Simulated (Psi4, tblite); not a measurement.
Interaction energy of F2 ··· ClF (SMILES FF and FCl). Monomers: optimised at B3LYP-D3(BJ) (def2-TZVP), held rigid. Orientation: lowest of the rigid-body minima from ten starts at GFN2-xTB. The monomers approach along the line of their centres of mass (distance R); nothing else relaxes.

Geometry at R = 3.63 Å (first 2 atoms: monomer A):
```
4

F      0.6982     0.0000     0.0000
F     -0.6982     0.0000     0.0000
F      0.6870     2.9175    -0.5024
Cl     2.2888     3.2703    -0.5504
```

Levels of theory: GFN2-xTB (tblite); CCSD/aug-cc-pVDZ = Psi4 with DF-CCSD/aug-cc-pVDZ, frozen core, counterpoise-corrected; SAPT0/jun-cc-pVDZ, frozen core (Psi4); PBE/def2-TZVP, counterpoise-corrected (Psi4); PBE-D3(BJ)/def2-TZVP, counterpoise-corrected (Psi4).

Interaction energies in kJ/mol (negative: bound); R is the distance of the centres of mass, d the F1···F3 distance.

| R / Å | d / Å | GFN2-xTB | CCSD/aug-cc-pVDZ | SAPT0/jun-cc-pVDZ | PBE/def2-TZVP | PBE-D3(BJ)/def2-TZVP |
|---|---|---|---|---|---|---|
| 3.05 | 2.47 | 2.45 | 8.45 | 8.06 | 8.74 | 6.91 |
| 3.27 | 2.65 | -0.84 | 2.72 | 2.96 | 2.86 | 1.29 |
| 3.42 | 2.78 | -1.68 | 0.96 | 1.34 | 1.05 | -0.34 |
| 3.63 | 2.96 | -1.98 | -0.13 | 0.27 | -0.05 | -1.21 |
| 3.87 | 3.17 | -1.81 | -0.49 | -0.16 | -0.39 | -1.30 |
| 4.01 | 3.30 | -1.65 | -0.52 | -0.24 | -0.40 | -1.19 |
| 4.35 | 3.61 | -1.25 | -0.42 | -0.23 | -0.26 | -0.80 |
| 4.66 | 3.90 | -0.94 | -0.29 | -0.16 | -0.12 | -0.49 |
| 5.16 | 4.36 | -0.59 | -0.15 | -0.07 | 0.00 | -0.20 |
| 5.82 | 4.99 | -0.32 | -0.06 | -0.02 | 0.03 | -0.07 |
| 6.84 | 5.98 | -0.14 | -0.01 | 0.00 | 0.02 | -0.02 |
| 8.15 | 7.26 | -0.06 | 0.00 | 0.00 | 0.01 | 0.00 |

Lowest grid point: GFN2-xTB -1.98 kJ/mol at R = 3.63 Å; CCSD/aug-cc-pVDZ -0.52 kJ/mol at R = 4.01 Å; SAPT0/jun-cc-pVDZ -0.24 kJ/mol at R = 4.01 Å; PBE/def2-TZVP -0.40 kJ/mol at R = 4.01 Å; PBE-D3(BJ)/def2-TZVP -1.30 kJ/mol at R = 3.87 Å.
